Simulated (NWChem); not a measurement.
```json
[
 {"": "A", "SMILES": "[NH]=[Cr](=[S])([SH])[Cl]", "formula": "CrNH2S2Cl", "geometry optimised at": "B3LYP/6-31G* (spherical d)"},
 {"": "B", "SMILES": "[AsH2][SnH3]", "formula": "SnAsH5", "geometry optimised at": "PBE0/def2-SVP"},
 {"": "C", "SMILES": "C[Te]Br", "formula": "CH3BrTe", "geometry optimised at": "PBE0/def2-SVP"},
 {"": "D", "SMILES": "Br[SiH](F)Br", "formula": "SiHBr2F", "geometry optimised at": "B3LYP/6-31G* (spherical d)"}
]
```

Q: Rank by dipole moment, lowest first, as NWChem gives it at B3LYP/def2-SVP; def2 core potentials past Kr. Flexible species stand in one conformer each, which need not be the lowest.

A: B (0.34 D), D (1.05 D), C (2.34 D), A (2.96 D)
